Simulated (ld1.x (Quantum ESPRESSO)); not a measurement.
**An all-electron radial function and its pseudo partner (fermium (Fm))**

Columns: radius, all-electron u(r) and pseudo u(r) of the 6s shell (level -60.59 eV) of fermium in the configuration [Xe] 4f14 5d10 5f12 6s2 6p6 6d0 7s1.75 7p0.25; PBE, scalar-relativistic, TM scheme, ld1.x (Quantum ESPRESSO) 7.5.

| r (bohr) | all-electron | pseudo |
| --- | --- | --- |
| 0.192 | -0.3696 | -0.1701 |
| 0.385 | 0.4354 | -0.3494 |
| 0.578 | 0.3538 | -0.5427 |
| 0.770 | -0.4590 | -0.7418 |
| 0.962 | -0.9652 | -0.9132 |
| 1.155 | -1.0843 | -0.9971 |
| 1.348 | -0.9847 | -0.9506 |
| 1.540 | -0.8065 | -0.8018 |
| 1.732 | -0.6225 | -0.6224 |
| 1.925 | -0.4620 | -0.4620 |
| 2.118 | -0.3345 | -0.3345 |
| 2.310 | -0.2384 | -0.2384 |
| 2.502 | -0.1678 | -0.1678 |
| 2.695 | -0.1169 | -0.1169 |
| 2.888 | -0.0809 | -0.0809 |
| 3.080 | -0.0558 | -0.0558 |
| 3.272 | -0.0383 | -0.0383 |
| 3.465 | -0.0262 | -0.0262 |
| 3.658 | -0.0178 | -0.0178 |
| 3.850 | -0.0121 | -0.0121 |
| 4.043 | -0.0082 | -0.0082 |
| 4.235 | -0.0056 | -0.0056 |
| 4.428 | -0.0038 | -0.0038 |
| 4.620 | -0.0026 | -0.0026 |
| 4.812 | -0.0017 | -0.0017 |
| 5.005 | -0.0012 | -0.0012 |

**Question.** How many radial nodes do the two functions have?

**Answer.** The all-electron 6s function has n − l − 1 = 5 (the table is too coarse to show those close to the nucleus); the pseudo-wave has 0, since the states of the same l below it are removed with the core.

**Question.** At about which radius was the pseudo-wave matched?

**Answer.** 1.85 bohr, where the columns begin to agree (steps of 0.19 bohr).

**Question.** Is the pseudo-wave norm-conserving?

**Answer.** Yes: the TM scheme keeps the norm inside the radius equal to the all-electron one, which fixes the energy derivative of the logarithmic derivative at the level.

The calculation behind this took 2.6 s (wall time) on one thread (processor not recorded).
